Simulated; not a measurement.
Reactions of C5H12O, SMILES `CCC(O)CC`.

Gas-phase electronic energies from the program, PBE0-D4/def2-TZVP geometries. CCSD(T)/CBS adds triple-zeta CCSD(T) − MP2 to the extrapolated MP2 energy (def2 sets, frozen cores). This one scheme is used for every species. Functionals use def2-TZVPP. For Se outer-core shells are correlated without core-valence functions, which leaves a few kJ/mol of doubt a bond. Scalar relativity is left out up to krypton. One conformer a species, not always the lowest.

```json
{"reaction": "`CCC(O)CC` + `CCSC` → `CCCCSC` + `CCCO`", "PBE0-D4 (eV)": "0.14", "ωB97X-V (eV)": "0.15"}
{"reaction": "`CCC(O)CC` + `CCC` → `CCCCC(O)CC` + CH₄", "PBE0-D4 (eV)": "-0.05", "ωB97X-V (eV)": "-0.06"}
{"reaction": "`CCC(O)CC` + `B[SeH]` → `CCB[SeH]` + `CCCO`", "PBE0-D4 (eV)": "-0.28", "ωB97X-V (eV)": "-0.22"}
{"reaction": "`CCC(O)CC` + H₂ → `CCCCC` + H₂O", "PBE0-D4 (eV)": "-0.91", "ωB97X-V (eV)": "-0.85"}
{"reaction": "`CCC(O)CC` → `CC(C)CCO`", "PBE0-D4 (eV)": "0.11", "ωB97X-V (eV)": "0.12"}
{"reaction": "`CCC(O)CC` + H₂O → `CCC(O)O` + `CC`", "PBE0-D4 (eV)": "0.04", "ωB97X-V (eV)": "0.01"}
{"reaction": "`CCC(O)CC` + H₂ → `CCCO` + `CC`", "PBE0-D4 (eV)": "-0.49", "ωB97X-V (eV)": "-0.47"}
{"reaction": "`CCC(O)CC` + `OC(O)F` → `CCOC(O)F` + `CCCO`", "PBE0-D4 (eV)": "0.50", "ωB97X-V (eV)": "0.47"}
{"reaction": "`CCC(O)CC` → `CC(C)C(C)O`", "PBE0-D4 (eV)": "-0.01", "ωB97X-V (eV)": "-0.02"}
{"reaction": "`CCC(O)CC` → `CC(C)(C)CO`", "PBE0-D4 (eV)": "0.03", "ωB97X-V (eV)": "0.01"}
```

Problem. Give the CCSD(T)/CBS values in the same order. (An estimate is asked.)

Solution. The program gave: 0.15, -0.08, -0.23, -0.94, 0.11, 0.13, -0.45, 0.54, -0.05, -0.01 eV.

Largest T1 diagnostic: 0.013, for `B[SeH]`.

Wall-clock times of runs on species here (2 to 24 atoms): PBE0-D4/def2-TZVPP single point (19 runs), 0.05 to 6 s each on 2 to 4 threads, plus one NVIDIA H100 GPU for 8 of the runs; PBE0-D4/def2-TZVP vibrational analysis (9 runs), 0.15 s to 2.4 min each on 2 to 4 threads. They ran on various AMD EPYC, Arm Neoverse and Intel Xeon processors (where recorded). Some hosts and some GPUs were shared, and the program was a development build.
